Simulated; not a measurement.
The gradient vanishes at this geometry of AsH5 (point group C4v).

```xyz
6

As     0.0000     0.0000    -0.0663
H      0.0000     0.0000     1.4427
H      1.5673     0.0000    -0.3441
H      0.0000     1.5673    -0.3441
H     -1.5673     0.0000    -0.3441
H      0.0000    -1.5673    -0.3441
```
Charge 0, spin multiplicity 1.

Task: Minimum or saddle, according to PBE/def2-TZVP, restricted?

Result: First-order saddle, 265i cm⁻¹. Vibrational wavenumbers (cm⁻¹): 265i, 834, 856, 856, 1127, 1127 (the lowest ones). The lowest imaginary mode moves mainly H4, H3, H6, H5. Stepping along it and relaxing lowers the energy by 5.84 kJ/mol: the bonds are kept, as the stereoisomer [H][As@TB15]([H])([H])([H])[H], in a shape that is trigonal bipyramidal (that point against this one: As–H 1.55/1.62 against 1.51/1.59 Å; sorted bond angles differing by up to 40°), and the point group is then D3h (minimum).
